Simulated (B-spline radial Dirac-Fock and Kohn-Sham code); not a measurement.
Auger parameter of plutonium: the M5 level and its strongest M5-NN line

Model: relaxed Dirac-Fock hole states (ΔSCF) with Breit and QED corrections and a finite nucleus. Program: a radial finite-basis atomic code. The modified Auger parameter α′ is the binding energy plus the kinetic energy of the Auger electron; it does not depend on the energy zero. For free ions it tends to fall with charge, since less charge screens the final holes.

```
species               configuration  binding 3d5/2 (eV)  Auger line  kinetic (eV)  α′ (eV)
     Pu                [Rn] 5f6 7s2              3781.9    N6N7 J=6        2870.7   6652.6
     Pu            [Rn] 5f6 6d1 7s1              3780.7    N6N7 J=6        2872.6   6653.3
     Pu            [Rn] 5f5 6d1 7s2              3787.4    N6N7 J=6        2864.4   6651.9
     Pu                [Rn] 5f6 6d2              3779.9    N6N7 J=6        2874.3   6654.1
     Pu            [Rn] 5f4 6d2 7s2              3793.4    N6N7 J=6        2857.9   6651.3
     Pu                [Rn] 5f7 7s1              3775.9    N6N7 J=6        2878.5   6654.3
    Pu⁺                [Rn] 5f6 7s1              3788.6    N6N7 J=6        2862.8   6651.4
    Pu⁺                [Rn] 5f6 6d1              3787.1    N6N7 J=6        2864.8   6651.9
   Pu²⁺                    [Rn] 5f6              3796.2    N6N7 J=6        2854.2   6650.4
   Pu³⁺                    [Rn] 5f5              3812.5    N6N7 J=6        2835.9   6648.5
   Pu⁴⁺                    [Rn] 5f4              3830.7    N6N7 J=6        2816.3   6647.0
   Pu⁵⁺                    [Rn] 5f3              3850.4    N6N7 J=6        2795.4   6645.9
   Pu⁶⁺  [Xe] 4f14 5d10 5f3 6s2 6p5              3866.9    N6N7 J=6        2778.4   6645.3
   Pu⁷⁺  [Xe] 4f14 5d10 5f3 6s2 6p4              3884.0    N6N7 J=6        2760.9   6644.8
```

Values without a named source are computed, but for edge energies of neutral atoms, which are taken from tables.
